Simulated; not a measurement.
Input (CCSD(T)/aug-cc-pVDZ):

Input:
```yaml
crystal:
  periodic: [false, false, false]
  atoms:
    - {symbol: C, position_ang: [-2.03777160, -0.16937816, 0.02863602]}
    - {symbol: C, position_ang: [-0.80155869, 0.24959402, -0.78959506]}
    - {symbol: C, position_ang: [0.41194753, -0.59836031, -0.56218718]}
    - {symbol: C, position_ang: [1.40738607, -0.23961307, 0.32359163]}
    - {symbol: O, position_ang: [1.50773531, 0.79975492, 1.04096261]}
    - {symbol: H, position_ang: [-2.32798233, -1.19876945, -0.20612753]}
    - {symbol: H, position_ang: [-2.90571636, 0.47960169, -0.16174131]}
    - {symbol: H, position_ang: [-1.80316366, -0.12924215, 1.09445665]}
    - {symbol: H, position_ang: [-0.54746423, 1.27900230, -0.51459585]}
    - {symbol: H, position_ang: [-1.08846548, 0.26583824, -1.85317233]}
    - {symbol: H, position_ang: [0.49335769, -1.55348122, -1.07510310]}
    - {symbol: H, position_ang: [2.23753221, -0.99444365, 0.38591000]}
basis:
  gaussian:
    orbitals: aug-cc-pVDZ
total_charge: -1
magnetization: {spin_polarized: false}
correlation: {method: ccsd_t, electrons: outside_noble_gas}
output: {forces: true}
```

Output:

```
WARN dft: RAYON_NUM_THREADS=4 ignored (pool sized by the plan → 4); use --threads N
Functional definition: HF
integrals: 0.71 GiB planned
1760 factors; integrals over basis functions are off by at most 7.3e-4 eV
mean field: 0.88 GiB planned
mean field evaluation 1: about -6266.4812 eV, gradient 3.4e1 eV
mean field evaluation 2: about -6266.4975 eV, gradient 3.4e1 eV
mean field evaluation 4: about -6269.6328 eV, gradient 5.6e0 eV
mean field evaluation 8: about -6269.7163 eV, gradient 1.3e-1 eV
mean field evaluation 16: about -6269.6890 eV, gradient 1.4e0 eV
mean field -6269.71644247 eV, -230.4078294944 hartree, gradient 3.4e-6 eV, S^2 0.000000; 0 other end points of the search recorded, 0 dependent functions left out
5 core orbitals not correlated
reference -6269.71644247 eV, -230.4078294944 hartree; 15, 15 occupied and 158, 158 virtual orbitals, 1760 factors
densities: 4.44 GiB planned
second order -21.70001136 eV of doubles, -0.00000000 eV of singles
coupled cluster: 2.30 GiB planned
cycle   1  -22.06905202 eV  change   -3.7e-1 eV  update   1.3e-1
cycle   2  -22.63886883 eV  change   -5.7e-1 eV  update   4.4e-2
cycle   3  -22.82395772 eV  change   -1.9e-1 eV  update   2.6e-2
cycle   4  -22.83536863 eV  change   -1.1e-2 eV  update   8.1e-3
cycle   5  -22.82903500 eV  change    6.3e-3 eV  update   5.2e-3
cycle   6  -22.82823049 eV  change    8.0e-4 eV  update   2.2e-3
cycle   7  -22.82861540 eV  change   -3.8e-4 eV  update   1.3e-3
cycle   8  -22.82844675 eV  change    1.7e-4 eV  update   7.1e-4
cycle   9  -22.82821810 eV  change    2.3e-4 eV  update   3.2e-4
cycle  10  -22.82843125 eV  change   -2.1e-4 eV  update   1.6e-4
cycle  11  -22.82840290 eV  change    2.8e-5 eV  update   7.9e-5
cycle  12  -22.82834746 eV  change    5.5e-5 eV  update   3.2e-5
cycle  13  -22.82834021 eV  change    7.3e-6 eV  update   1.7e-5
cycle  14  -22.82833139 eV  change    8.8e-6 eV  update   9.4e-6
cycle  15  -22.82832769 eV  change    3.7e-6 eV  update   4.8e-6
cycle  16  -22.82832708 eV  change    6.1e-7 eV  update   2.7e-6
perturbative correction -0.89715726 eV, -0.0329699212 hartree
the calculation of the forces begins
Total energy: -6293.44192681 eV, -231.2797249622 hartree
Atom 0 at    -2.037772    -0.169378     0.028636 Å, force     0.095484     0.031146    -0.075286 eV/Å
Atom 1 at    -0.801559     0.249594    -0.789595 Å, force    -0.207523     0.069401    -0.007494 eV/Å
Atom 2 at     0.411948    -0.598360    -0.562187 Å, force    -0.511492    -0.202538    -0.386616 eV/Å
Atom 3 at     1.407386    -0.239613     0.323592 Å, force     0.572676    -0.693686    -0.073690 eV/Å
Atom 4 at     1.507735     0.799755     1.040963 Å, force     0.066621     1.172334     0.793974 eV/Å
Atom 5 at    -2.327982    -1.198769    -0.206128 Å, force    -0.119586    -0.449610    -0.117808 eV/Å
Atom 6 at    -2.905716     0.479602    -0.161741 Å, force    -0.323827     0.264469    -0.082984 eV/Å
Atom 7 at    -1.803164    -0.129242     1.094457 Å, force     0.117673     0.024424     0.488825 eV/Å
Atom 8 at    -0.547464     1.279002    -0.514596 Å, force     0.105384     0.463048     0.114343 eV/Å
Atom 9 at    -1.088465     0.265838    -1.853172 Å, force    -0.098209    -0.012389    -0.425449 eV/Å
Atom 10 at     0.493358    -1.553481    -1.075103 Å, force     0.079974    -0.457793    -0.243180 eV/Å
Atom 11 at     2.237532    -0.994444     0.385910 Å, force     0.222827    -0.208806     0.015367 eV/Å
Dipole moment:    -0.844011    -0.240720    -0.389451 e Å
```
